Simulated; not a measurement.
Reactions of C2H9NOSn, SMILES `C[N](C)[SnH2][OH]`.

Calculated with an electronic-structure code (gas phase, PBE0-D4/def2-TZVP geometries, no zero-point term in ΔE). CCSD(T)/CBS is the MP2 limit (def2-TZVPP, def2-QZVPP) plus CCSD(T) − MP2 in def2-TZVPP, frozen cores. This one scheme is used for every species. Functionals use def2-TZVPP. def2 core potentials past Kr. For Br, Ga, Se, Sn outer-core shells are correlated without core-valence functions, which leaves a few kJ/mol of doubt a bond. Scalar relativity is left out up to krypton. Each species was taken in one conformer, which may not be the lowest.

```tsv
reaction	PBE-D4 (kcal/mol)	r2SCAN-D4 (kcal/mol)	PBE0-D4 (kcal/mol)	ωB97X-V (kcal/mol)	CCSD(T)/CBS(def2) (kcal/mol)
`C[N](C)[SnH2][OH]` + `Cl[Si]Br` → `[OH][SnH2][Br]` + `CN(C)[Si]Cl`	-25.6	-27.6	-27.0	-27.4	-26.2
`C[N](C)[SnH2][OH]` + `O=CO` → `COC=O` + `C[NH][SnH2][OH]`	3.2	2.4	3.3	2.2	3.1
`C[N](C)[SnH2][OH]` + `[Cl][GaH][Cl]` → `[CH3][Ga]([Cl])[Cl]` + `C[NH][SnH2][OH]`	-17.3	-17.8	-17.4	-16.9	-18.4
`C[N](C)[SnH2][OH]` + `NC#C[SiH3]` → `NC#[C][SnH2][OH]` + `CN(C)[SiH3]`	-5.1	-5.7	-6.6	-7.2	-6.0
`C[N](C)[SnH2][OH]` + HBr → `[OH][SnH2][Br]` + `CNC`	-27.3	-28.5	-28.7	-27.8	-26.5
`C[N](C)[SnH2][OH]` + `FC(Cl)Cl` → `C[N](C)[SnH]([OH])[F]` + `ClCCl`	-32.1	-33.6	-32.7	-34.0	-36.8
`C[N](C)[SnH2][OH]` + `Cc1ccc(N(C)C)cc1` → `C[N](C)[SnH2][N](C)C` + `Cc1ccc(O)cc1`	13.6	13.9	13.4	12.9	13.2
`C[N](C)[SnH2][OH]` + `O=C[SeH]` → `[OH][SnH2][SeH]` + `CN(C)C=O`	-38.0	-39.3	-40.8	-39.4	-37.3
`C[N](C)[SnH2][OH]` + `CCC=O` → `O=[CH][SnH2][OH]` + `CCN(C)C`	14.4	15.6	15.7	16.3	17.3
`C[N](C)[SnH2][OH]` + `OC([SiH3])S` → `CSC(O)[SiH3]` + `C[NH][SnH2][OH]`	-7.5	-7.7	-7.4	-7.2	-7.2
```

Largest T1 diagnostic: 0.016, for `O=CO`.

Wall times of runs on species here (2 to 23 atoms): PBE-D4/def2-TZVPP single point (28 runs), 0.55 to 10 s each on 2 to 4 threads, plus one NVIDIA H100 GPU for 5 of the runs; PBE0-D4/def2-TZVP vibrational analysis (21 runs), 3.5 s to 3.9 min each on 2 to 4 threads, plus one NVIDIA H100 GPU for 2 of the runs. They ran on various AMD EPYC, Arm Neoverse and Intel Xeon processors (where recorded). Some hosts and some GPUs were shared, and the program was a development build.
